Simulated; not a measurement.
`C[N](C)[Zn][F]` + HBr → `C[N](C)[Zn][Br]` + H–F at 700 K and 1 bar (ligand exchange at a Zn–F bond).

Program: an electronic-structure code. Geometries: PBE0-D4/def2-TZVP. ΔE: electronic, gas phase. CCSD(T)/CBS is the MP2 limit (def2-TZVPP, def2-QZVPP) plus CCSD(T) − MP2 in def2-TZVPP, frozen cores. This one scheme is used for every species. For Br outer-core shells are correlated without core-valence functions, which leaves a few kJ/mol of doubt a bond. Scalar relativity is left out up to krypton. Each species was taken in one conformer, which may not be the lowest.

| species | CCSD(T)/CBS energy (Eh) | H − E (kJ/mol) | S (J/(mol·K)) |
| --- | --- | --- | --- |
| `C[N](C)[Zn][F]` | -2012.61126 | 295.0 | 476.2 |
| HBr | -2573.91920 | 36.5 | 223.7 |
| `C[N](C)[Zn][Br]` | -4486.16677 | 294.1 | 493.7 |
| H–F | -100.39570 | 45.2 | 198.5 |

H − E and S are ideal-gas, rigid-rotor, harmonic terms from PBE0-D4/def2-TZVP, for one conformer and one mirror image of each species. 1 Eh = 2625.50 kJ/mol, R = 8.31446 J/(mol·K).

Question: By hand: ΔE, ΔH, ΔS and ΔG.

Answer: ΔE = (-4486.16677) + (-100.39570) − (-2012.61126) − (-2573.91920) = -0.03201 Eh = -84.0 kJ/mol. Δ(H − E) = 294.1 + 45.2 − 295.0 − 36.5 = 7.8, so ΔH = -76.2 kJ/mol. ΔS = 493.7 + 198.5 − 476.2 − 223.7 = -7.7 J/(mol·K). ΔG = -76.2 − 700 × (-7.7)/1000 = -70.8 kJ/mol.

Question: By hand: the equilibrium constant, and the temperature at which ΔG would vanish if ΔH and ΔS stayed fixed.

Answer: log₁₀ K = −ΔG/(RT ln 10) = 5.3. ΔG = 0 at ΔH/ΔS = 9896 K, far beyond where these terms or the molecules hold.

The number of gas molecules stays the same, so ΔS is small and ΔH decides. A doubt of 5 kJ/mol in ΔE shifts log₁₀ K by 0.4 here. Other conformers and mirror images would add mixing entropy, several J/(mol·K) or more a flexible species. Modes under 60 cm⁻¹, often nearly free rotors, make the harmonic entropy too high. These are equilibria of isolated gas molecules and say nothing of rates. Largest T1 diagnostic: 0.015 (customary marks: 0.02 for closed shells, 0.045 for open ones).

Wall times of runs on species here (2 to 11 atoms): CCSD(T)/def2-TZVPP single point (2 runs), 0.25 to 0.89 s each on 2 threads; PBE0-D4/def2-TZVPP single point (4 runs), 0.15 to 9 s each on 2 to 4 threads, plus one NVIDIA H100 GPU for one of the runs; PBE0-D4/def2-TZVP relaxation (4 runs), 0.76 to 87 s each on 2 to 4 threads, plus one NVIDIA H100 GPU for one of the runs; PBE0-D4/def2-TZVP vibrational analysis (4 runs), 1.2 s to 6.3 min each on 2 to 4 threads, plus one NVIDIA H100 GPU for one of the runs. They ran on AMD EPYC 7R13 or Arm Neoverse V1 (where recorded). Some hosts and some GPUs were shared, and the program was a development build.
